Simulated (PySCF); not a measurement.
## Trimethyl phosphate in a uniform electric field

Species: trimethyl phosphate, C3H9O4P.
Numbering: `[CH3:1][O:2][P:3](=[O:4])([O:5][CH3:6])[O:7][CH3:8]` (hydrogens: H9, H10, H11 on C1; H12, H13, H14 on C6; H15, H16, H17 on C8)

Cartesian coordinates in Å at the GFN2-xTB level; atoms count from 1:
```xyz
17
C3H9O4P angstrom
C      2.3191   -1.1228    0.0569
O      1.0087   -1.0376   -0.4796
P      0.0016    0.0039    0.1858
O      0.0610    0.1005    1.6471
O     -1.4054   -0.4358   -0.4216
C     -2.1290   -1.4502    0.2562
O      0.3163    1.3502   -0.6086
C     -0.2000    2.5605   -0.0785
H      2.9644   -0.3755   -0.4070
H      2.2956   -0.9617    1.1362
H      2.6894   -2.1232   -0.1664
H     -1.8053   -2.4349   -0.0842
H     -3.1821   -1.3029    0.0172
H     -1.9717   -1.3694    1.3333
H     -0.2014    2.5224    1.0123
H      0.4491    3.3637   -0.4264
H     -1.2173    2.7250   -0.4364
```

Level: B3LYP/def2-SVPD (PySCF); nuclei fixed, core orbitals frozen in the response. Permanent dipole (-0.026, -0.054, -0.665) D (1 au = 2.5417 D). Static polarisability (au):

```
x   78.04 -0.05 -0.59
y   -0.05 78.02 -0.96
z   -0.59 -0.96 63.17
```

Only the terms in μ and α are kept: μ(F) = μ + αF and ΔE = −μ·F − ½ F·αF.

(1) A field of 0.008 au (0.411 V/Å) is applied along each axis in both senses. Find the induced dipole, the size of the total dipole and the two energy terms.

(2) For the field (-0.0048, -0.0040, 0.0056) au, what is the induced dipole, and what angle does it make with the field?

(3) Which field along μ doubles the dipole in that direction (linear response)?

(4) What field makes μF equal to kT at 298 K?

(5) Induction energy −ᾱe²/2R⁴ of a unit charge at 6 Å, the molecule taken as a point?

Answers

(1) 
| field along | induced x (D) | induced y (D) | induced z (D) | total size (D) | −μ·F (kJ/mol) | −½F·αF (kJ/mol) |
| --- | --- | --- | --- | --- | --- | --- |
| +x | 1.587 | -0.001 | -0.012 | 1.702 | +0.215 | -6.557 |
| −x | -1.587 | 0.001 | 0.012 | 1.741 | -0.215 | -6.557 |
| +y | -0.001 | 1.586 | -0.020 | 1.679 | +0.446 | -6.555 |
| −y | 0.001 | -1.586 | 0.020 | 1.763 | -0.446 | -6.555 |
| +z | -0.012 | -0.020 | 1.284 | 0.625 | +5.495 | -5.307 |
| −z | 0.012 | 0.020 | -1.284 | 1.950 | -5.495 | -5.307 |

(2) αF = (-0.960, -0.806, 0.916) D, at 5.7° to the field. The polarisability along this direction, F·αF/F², is 72.45 au, against a mean of 73.08 au.

(3) The polarisability along the dipole is 63.09 au, so F = 0.2627 au / 63.09 au = 0.0042 au = 0.21 V/Å; higher-order terms are ignored.

(4) kT = 0.9437 × 10⁻³ Eh, so F = 0.00359 au = 18.5 MV/cm.

(5) R = 11.34 bohr, so the energy is −73.1/(2 × 11.34⁴) Eh = -5.8 kJ/mol. The charge–dipole term at its most favourable orientation, −μe/R², is -5.36 kJ/mol.

Isolated species at its GFN2-xTB geometry (one conformer only).

Cost: the TDDFT B3LYP/def2-SVPD run behind this (17 atoms in its input) took 41 s (wall time) on one thread (processor not recorded).
